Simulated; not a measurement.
Valence configurations of the rutherfordium ion Rf3+ (all share [Rn]). All-electron calculation, scalar-relativistic Kohn-Sham, LDA (Slater exchange, Perdew-Wang correlation), spin-polarised, spherical densities, point nucleus; open shells are filled with parallel spins first (spin-orbit coupling, left out, can overturn this in heavy ions). Program: a radial shooting solver on a logarithmic mesh with Libxc functionals. Order these by energy: 5f13.5 7s1.5; 5f12 6d2 7s1; 5f12 7s1 7p2; 5f14 7s1; 5f14 6d0.5 7s0.5; 5f13 6d1 7s1; 5f13 7s1 7p1; 5f13.5 6d0.5 7s1; 5f13.5 7s1 7p0.5; 5f14 7p1.

Answer. From the lowest, in eV above it: 5f14 7s1 0.000; 5f14 6d0.5 7s0.5 0.697; 5f14 7p1 9.018; 5f13.5 6d0.5 7s1 9.709; 5f13.5 7s1.5 9.717; 5f13.5 7s1 7p0.5 13.974; 5f13 6d1 7s1 20.215; 5f13 7s1 7p1 29.630; 5f12 6d2 7s1 43.681; 5f12 7s1 7p2 66.284. NIST lists [Rn] 5f14 7s1 as the ground configuration; this level of theory agrees among the configurations tried. The energies are those of spherical high-spin densities, not of single terms.

Timing: 10 timed runs behind this needed 0.33 to 0.36 s of wall time each (median 0.34 s), on one thread (processor not recorded).
